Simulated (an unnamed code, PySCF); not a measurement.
The PySCF input:
```python
from pyscf import gto, scf, cc

mol = gto.Mole()
mol.atom = '''
    Cl    2.49847408   -0.10345395   -0.02546910
    B     0.96574237   -0.36792660   -0.02108770
    B    -0.64549359   -0.30433388   -0.00477006
    Cl   -0.54010773    1.47254949    0.05522401
    Cl   -2.05255717   -1.17137187   -0.02214968
'''
mol.basis = 'sto-3g'
mol.charge = 1
mol.verbose = 4
mol.build()

mf = scf.RHF(mol)
mf.kernel()

mycc = cc.CCSD(mf, frozen=17)
mycc.kernel()
et = mycc.ccsd_t()
print('E(CCSD(T)) = %.10f' % (mycc.e_tot + et))
```

Task: Convert this to an input for the unnamed code.

Result: This is not unique; one that fits is 
Unnamed-code input:
```yaml
crystal:
  periodic: [false, false, false]
  atoms:
    - {symbol: Cl, position_ang: [2.49847408, -0.10345395, -0.02546910]}
    - {symbol: B, position_ang: [0.96574237, -0.36792660, -0.02108770]}
    - {symbol: B, position_ang: [-0.64549359, -0.30433388, -0.00477006]}
    - {symbol: Cl, position_ang: [-0.54010773, 1.47254949, 0.05522401]}
    - {symbol: Cl, position_ang: [-2.05255717, -1.17137187, -0.02214968]}
basis:
  gaussian:
    orbitals: STO-3G
total_charge: 1
magnetization: {spin_polarized: false}
correlation: {method: ccsd_t, electrons: outside_noble_gas}
accuracy: high
```

Both were run: PySCF gave -1412.401204 Eh and the unnamed code -1412.401204 Eh, 0.000 mEh apart.
